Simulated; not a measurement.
Species: Es. Configuration: [Rn] 5f10.5 6d0.5 7s2 (fractional occupations, a model configuration). All-electron calculation, Dirac Kohn-Sham, PBE, spin-unpolarised, spherical densities, finite nucleus; open shells fill j = l - 1/2 first; Fermi nuclear charge, rms radius 5.85 fm (estimated from 0.836 A^(1/3) + 0.57 fm). Program: a radial shooting solver on a logarithmic mesh with Libxc functionals.

Unscreened Slater integrals over Kohn-Sham orbitals (eV). Large and small components are both included. Empty in this configuration: 6d5/2.

| integral | value |
|---|---|
| F0(6d3/2,6d3/2) | 7.5658 |
| F2(6d3/2,6d3/2) | 3.6432 |
| F0(6d3/2,7s1/2) | 6.8688 |
| G2(6d3/2,7s1/2) | 2.8519 |
| F0(6d3/2,5f7/2) | 10.074 |
| F2(6d3/2,5f7/2) | 2.7384 |
| G3(6d3/2,5f7/2) | 1.1376 |
| G5(6d3/2,5f7/2) | 0.83641 |
| F0(6d3/2,5f5/2) | 10.117 |
| F2(6d3/2,5f5/2) | 2.6515 |
| G1(6d3/2,5f5/2) | 1.4508 |
| G3(6d3/2,5f5/2) | 1.0425 |
| F0(6d3/2,6d5/2) | 7.0856 |
| F2(6d3/2,6d5/2) | 3.3613 |
| G2(6d3/2,6d5/2) | 3.3466 |
| G4(6d3/2,6d5/2) | 2.1179 |
| F0(7s1/2,7s1/2) | 6.4889 |
| F0(7s1/2,5f7/2) | 8.2969 |
| G3(7s1/2,5f7/2) | 0.43131 |
| F0(7s1/2,5f5/2) | 8.3201 |
| G3(7s1/2,5f5/2) | 0.39323 |
| F0(7s1/2,6d5/2) | 6.5251 |
| G2(7s1/2,6d5/2) | 2.8745 |
| F0(5f7/2,5f7/2) | 21.540 |
| F2(5f7/2,5f7/2) | 10.506 |
| F4(5f7/2,5f7/2) | 6.8111 |
| F6(5f7/2,5f7/2) | 4.9854 |
| F0(5f7/2,5f5/2) | 21.924 |
| F2(5f7/2,5f5/2) | 10.716 |
| F4(5f7/2,5f5/2) | 6.9547 |
| G2(5f7/2,5f5/2) | 10.698 |
| G4(5f7/2,5f5/2) | 6.9456 |
| G6(5f7/2,5f5/2) | 5.0873 |
| F0(5f7/2,6d5/2) | 9.0748 |
| F2(5f7/2,6d5/2) | 2.2134 |
| F4(5f7/2,6d5/2) | 1.0699 |
| G1(5f7/2,6d5/2) | 1.2030 |
| G3(5f7/2,6d5/2) | 0.85337 |
| G5(5f7/2,6d5/2) | 0.62903 |
| F0(5f5/2,5f5/2) | 22.325 |
| F2(5f5/2,5f5/2) | 10.945 |
| F4(5f5/2,5f5/2) | 7.1145 |
| F0(5f5/2,6d5/2) | 9.1073 |
| F2(5f5/2,6d5/2) | 2.1350 |
| F4(5f5/2,6d5/2) | 1.0120 |
| G1(5f5/2,6d5/2) | 1.0652 |
| G3(5f5/2,6d5/2) | 0.77525 |
| G5(5f5/2,6d5/2) | 0.57657 |
| F0(6d5/2,6d5/2) | 6.6765 |
| F2(6d5/2,6d5/2) | 3.1581 |
| F4(6d5/2,6d5/2) | 1.9903 |

Cost: the run behind this took 0.25 s of wall time on one thread (processor not recorded).
